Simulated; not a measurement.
Results of a calculation; reference values are marked as such.
Sr II, configuration [Kr] 5s0.75 6s0.25 (fractional occupations, a model configuration). Level of theory: Dirac Kohn-Sham, BP86, spin-unpolarised, spherical densities, finite nucleus; Fermi nuclear charge, rms radius 4.224 fm (a radial shooting solver on a logarithmic mesh with Libxc functionals).

Unscreened Slater integrals over Kohn-Sham orbitals (cm^-1). Large and small components are both included. Empty in this configuration: 5p1/2.

F0(6s1/2,6s1/2): 22945
F0(6s1/2,5s1/2): 28394
G0(6s1/2,5s1/2): 1835.8
F0(6s1/2,4p3/2): 30915
G1(6s1/2,4p3/2): 1016.3
F0(6s1/2,4p1/2): 30950
G1(6s1/2,4p1/2): 982.74
F0(6s1/2,5p1/2): 27345
G1(6s1/2,5p1/2): 3668.2
F0(5s1/2,5s1/2): 51535
F0(5s1/2,4p3/2): 64497
G1(5s1/2,4p3/2): 5168.5
F0(5s1/2,4p1/2): 64652
G1(5s1/2,4p1/2): 4925.1
F0(5s1/2,5p1/2): 45331
G1(5s1/2,5p1/2): 28586
F0(4p3/2,4p3/2): 126090
F2(4p3/2,4p3/2): 66080
F0(4p3/2,4p1/2): 127410
G2(4p3/2,4p1/2): 66694
F0(4p3/2,5p1/2): 52827
G2(4p3/2,5p1/2): 3085.9
F0(4p1/2,4p1/2): 128790
F0(4p1/2,5p1/2): 52928
G0(4p1/2,5p1/2): 2438.1
F0(5p1/2,5p1/2): 41220

The run behind this took 0.12 s on one thread (processor not recorded).
